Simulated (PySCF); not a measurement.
## Peak assignment

Atoms are numbered as in `[cH:1]1[cH:2][cH:3][c:4]([CH2:5][c:6]2[cH:7][cH:8][cH:9][n:10][cH:11]2)[cH:12][cH:13]1`. Hydrogens are named by the atom that carries them.

Calculated, not measured (PySCF 2.14.0 with density-fitted response routines): geometry: PBE0-D3(BJ)/def2-SVP, σ from GIAO-B97-2/pcSseg-1, B3LYP/pcJ-1 coupling constants (without the spin–dipole term). Rapidly exchanging positions averaged, one conformer, non-relativistic, in vacuum.

Chemical shifts δ = σref − σ; ¹³C (σref 183.69) and ¹H (σref 31.38) against TMS, all at this level.

Question: Assign these signals to the numbered atoms. ¹³C{¹H} NMR (computed): δ 151.6 (CH), 150.6 (CH), 144.3 (C), 139.5 (C), 139.4 (CH), 132.0 (CH), 131.1 (CH), 129.0 (CH), 125.3 (CH), 41.6 (CH2).

Answer: 
| δ (ppm) | atoms | environment | reason |
| --- | --- | --- | --- |
| 151.6 | C11 | aromatic CH next to a ring nitrogen | the adjacent pyridine-type nitrogen withdraws density from it |
| 150.6 | C9 | aromatic CH next to a ring nitrogen | – |
| 144.3 | C4 | substituted aromatic carbon | – |
| 139.5 | C6 | substituted aromatic carbon | – |
| 139.4 | C7 | aromatic CH | the aromatic region |
| 132.0 | C3/C12 | aromatic CH | – |
| 131.1 | C2/C13 | aromatic CH | – |
| 129.0 | C1 | aromatic CH | – |
| 125.3 | C8 | aromatic CH | – |
| 41.6 | C5 | sp3 CH2 on an aromatic ring | a saturated carbon with 2 carbon neighbours and no heteroatom attached |

C11 and C9; C6 and C7; C3/C12 and C2/C13 lie closer than the usual error of such a calculation, so a measured spectrum could show them in the other order.

Question: Assign these signals to the numbered atoms. ¹H NMR (500 MHz, computed): δ 8.66 (d, J = 2.3 Hz, 1H), 8.55 (dd, J = 5.2, 1.6 Hz, 1H), 7.34 (m, 2H), 7.30 (ddd, J = 8.7, 2.3, 1.6 Hz, 1H), 7.26 (m, 1H), 7.22 (m, 2H), 7.01 (dd, J = 8.7, 5.2 Hz, 1H), 3.71 (s, 2H).

Answer: 
| δ (ppm) | atoms | environment | reason |
| --- | --- | --- | --- |
| 8.66 | H(C11) | hydrogen on an aromatic CH next to a ring nitrogen | ring current plus the neighbouring ring nitrogen |
| 8.55 | H(C9) | hydrogen on an aromatic CH next to a ring nitrogen | – |
| 7.34 | H(C2)/H(C13) | hydrogen on an aromatic CH | aromatic region |
| 7.30 | H(C7) | hydrogen on an aromatic CH | – |
| 7.26 | H(C1) | hydrogen on an aromatic CH | – |
| 7.22 | H(C3)/H(C12) | hydrogen on an aromatic CH | – |
| 7.01 | H(C8) | hydrogen on an aromatic CH | – |
| 3.71 | H(C5) | hydrogen on an sp3 CH2 on an aromatic ring | – |

H(C11) and H(C9); H(C2)/H(C13) and H(C7); H(C7) and H(C1); H(C1) and H(C3)/H(C12) lie closer than the usual error of such a calculation, so a measured spectrum could show them in the other order.

Splittings below 1 Hz are ignored in the labels, and close J values are merged. Couplings among chemically equivalent protons are left out too, so labels in AA′BB′ or AA′XX′ sets are apparent multiplicities. Unscaled 3J(H,H) at this level run about 10 % above measured values. Shifts are as computed. Against solution values, carbons near 30 ppm lie about +1 ppm off and those near 130 ppm about +2 ppm. Of 1309 compounds with measured shifts, 239 miss one by over three times the rms of a fit or turn the order of signals round; such compounds aren't used in these exercises.

Wall-clock times with 24 atoms in the input: B97-2/pcSseg-1 NMR shielding, 61 s; B3LYP/pcJ-1 indirect spin-spin coupling, 3.3 min. They ran on 2 threads of Intel Xeon Platinum 8259CL. Each time covers all that its run computed. The hosts were shared with other jobs, which can slow a run.
